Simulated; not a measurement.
ytterbium atom (Yb), singlet (core potentials on Yb); HF/def2-SV(P).

This input is right and runs as meant.

Here is a job for the program.
Input:
```yaml
crystal:
  periodic: [false, false, false]
  atoms:
    - {symbol: Yb, position_ang: [0.00000000, 0.00000000, 0.00000000]}
basis:
  gaussian:
    orbitals: def2-SV_P_.json
hamiltonian:
  xc: hf
```
The basis file holds def2-SV(P) in the JSON format of the Basis Set Exchange.

It converges to -1155.65196 Eh.

Edit:
```diff
 crystal:
-  periodic: [false, false, false]
   atoms:
```

**Question.** Predict the outcome of the edited job.

**Answer.** periodic was left out. The program stops before any SCF cycle: `Error: YAML parse error: error: line 2 column 3: crystal: missing field 'lattice' (a structure is typed as 'lattice' and 'atoms', a molecule's as 'atoms' in Å alone, or read from a run's directory, 'checkpoint')`.

Edit:
Input:
```diff
   atoms:
-    - {symbol: Yb, position_ang: [0.00000000, 0.00000000, 0.00000000]}
+    - {symbol: Yb, position: [0.00000000, 0.00000000, 0.00000000]}
 basis:
```

**Question.** Predict the outcome of the edited job.

**Answer.** position was typed without its unit. The program stops before any SCF cycle: `Error: invalid value for 'crystal.atoms': an atom of a molecule in open space has symbol and position_ang alone`.

Edit:
Input:
```diff
   gaussian:
-    orbitals: def2-SV_P_.json
+  orbitals: def2-SV_P_.json
 hamiltonian:
```

**Question.** Predict the outcome of the edited job.

**Answer.** The block under gaussian lost its indent. The program stops before any SCF cycle: `Error: YAML parse error: error: line 6 column 11: 'gaussian:' is empty; name the basis at 'orbitals', or remove the key`.

Edit:
```diff
   xc: hf
+magnetization: {spin_polarized: true, initial_magnetization: 2}
```

**Question.** What does the program do after this edit?

**Answer.** 2 unpaired electrons were typed, another state of the same parity. The run ends without an error, but with the wrong result: -1155.63162 Eh against -1155.65196 Eh for the correct input (12.77 kcal/mol). Signs: <S^2> 2.11 in place of 0.00.
